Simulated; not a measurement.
Zr₂C₂, relaxed as a singlet with RKS PBE0-D4/def2-TZVP, starting from the GFN1-xTB geometry. Force threshold 0.02 eV/Å.

In the def2 sets Zr takes a core potential; there is no spin–orbit coupling. The structure comes from a short search, and lower isomers may exist.

Start:

```xyz
4

Zr    0.041    0.156   -1.966
Zr    0.588    1.256    0.586
C    -0.379   -0.818    0.065
C    -0.251   -0.593    1.314
```

Q: Estimate the energy that the relaxation releases and the steps that it takes.

A: 0.88 eV, in 5 steps; 10 s on 4 threads of Arm Neoverse V1 on a shared host. No frequencies were taken in this run, so the end may be a saddle point.

Q: Does the start keep its bonding and symmetry?

A: By distances, no bond broke or formed. The bond that changes most is Zr1–Zr2, from 2.83 to 2.51 Å (atoms count from 1). Point group Cs at the start, Cs at the end, both within 0.05 Å.

Q: Predict the relaxed structure.

A: 
```xyz
4

Zr    0.055    0.183   -1.799
Zr    0.545    1.164    0.457
C    -0.345   -0.752    0.029
C    -0.255   -0.595    1.313
```
Bond lengths (bridged metal pairs left out): 3 × C–Zr 2.09 to 2.16 Å; 1 × Zr–Zr 2.51 Å; 1 × C–C 1.30 Å.
